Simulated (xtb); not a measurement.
C4N4O4Si, SMILES C(=O)=N[Si](N=C=O)(N=C=O)N=C=O. All values are semi-empirical tight-binding results from xtb (GFN2-xTB unless named), good for trends rather than for accurate numbers. Geometry: GFN2-xTB. The isomer is the one that the SMILES or the coordinates give; other isomers of the formula were not compared. Other conformers were not sampled.

Optimised geometry:

```xyz
13

O      3.9023    -0.2494     0.7526
C      2.7878    -0.0451     0.5528
N      1.6524     0.2521     0.3575
Si     0.0036     0.0035    -0.0064
N     -0.8676     0.1338     1.4558
C     -1.7229     0.5134     2.1912
O     -2.5134     0.8329     2.9637
N     -0.3351    -1.5345    -0.6645
C     -0.0978    -2.6052    -1.1263
O      0.0479    -3.6541    -1.5763
N     -0.4329     1.1649    -1.1782
C     -0.9705     2.1340    -1.6120
O     -1.4552     3.0524    -2.1073
```

The geometry has at least one imaginary mode, so it is a saddle point at that level.

```yaml
point_group_as_xtb_finds_it: S4
orbital_gap: 5.45 eV
dipole_moment: 0.00 D
static polarisability (D4 model): 106.3 bohr³
solvation energy, GFN2-xTB/ALPB(water): 0.4 kcal/mol
solvation energy, GFN2-xTB/ALPB(hexane): -6.7 kcal/mol
```

**Question.** Give the atomic charges and the Wiberg bond orders between heavy atoms. (The exact figures need the calculation; the answer reports its results.)

**Answer.** charges (e) O1 -0.24, C2 0.33, N3 -0.25, Si4 0.62, N5 -0.25, C6 0.33, O7 -0.24, N8 -0.25, C9 0.33, O10 -0.24, N11 -0.25, C12 0.33, O13 -0.24. Bond orders O1–C2 1.94, O1–N3 0.35, C2–N3 1.98, N3–Si4 0.98, Si4–N5 0.98, N5–C6 1.98, N5–O7 0.35, C6–O7 1.94, Si4–N8 0.98, N8–C9 1.98, N8–O10 0.35, C9–O10 1.94, Si4–N11 0.98, N11–C12 1.98, N11–O13 0.35, C12–O13 1.94.
